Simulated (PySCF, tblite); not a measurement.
Isomers of C4H12FNSi2. Computed values, GFN2-xTB/tblite, gas phase, harmonic and unscaled. The method is semi-empirical: single wavenumbers can be off by several per cent or more. Modes of hydrogen on silicon can be 10 to 20 % off. One conformer each.

Electronic energies: PBE0/pcSseg-1 single points on the GFN2-xTB geometries (PySCF, gas phase).

| SMILES | electronic energy, lowest = 0 (kJ/mol) |
| --- | --- |
| F[SiH2]N[SiH2]CC1CC1 | 0.0 |
| C=C[C@@H](N)C[SiH2][SiH2]F | 136.5 |
| CC1(C)NC[Si@@H](F)[SiH2]1 | 77.2 |
| C=C(F)C[SiH2]CN[SiH3] | 253.2 |
| C[C@]1([SiH2][SiH2]F)CCN1 | 185.5 |

Task: How do GFN2-xTB zero-point energies change the relative energies?

Result: 
```csv
SMILES,ZPE (kJ/mol),of it from modes above 1550 cm⁻¹,electronic (kJ/mol),"with ZPE, lowest = 0 (kJ/mol)",lowest mode (cm⁻¹),rings
F[SiH2]N[SiH2]CC1CC1,393.8,202.9,0.0,0.0,18,1
CC1(C)NC[Si@@H](F)[SiH2]1,402.3,202.5,77.2,85.6,49,1
C=C[C@@H](N)C[SiH2][SiH2]F,391.9,221.4,136.5,134.6,27,0
C[C@]1([SiH2][SiH2]F)CCN1,395.3,198.3,185.5,187.0,4,1
C=C(F)C[SiH2]CN[SiH3],379.7,206.3,253.2,239.1,20,0
```

The zero-point energies span 22.6 kJ/mol, from `C=C(F)C[SiH2]CN[SiH3]` to `CC1(C)NC[Si@@H](F)[SiH2]1`. The order is unchanged.

Task: And how do the electronic energies of GFN2-xTB itself compare?

Result: `F[SiH2]N[SiH2]CC1CC1` 0.0; `CC1(C)NC[Si@@H](F)[SiH2]1` 139.9; `C=C[C@@H](N)C[SiH2][SiH2]F` 205.3; `C[C@]1([SiH2][SiH2]F)CCN1` 157.7; `C=C(F)C[SiH2]CN[SiH3]` 278.5 kJ/mol, lowest = 0. Against the energies above, taken from the same isomer `F[SiH2]N[SiH2]CC1CC1`, the largest difference is 68.8 kJ/mol.

Wall times with 20 atoms in the input: PBE0/pcSseg-1 NMR shielding in PySCF (5 runs), 42 to 83 s each. They ran on one thread of Arm Neoverse N1 or Arm Neoverse V1. The hosts were shared with other jobs.
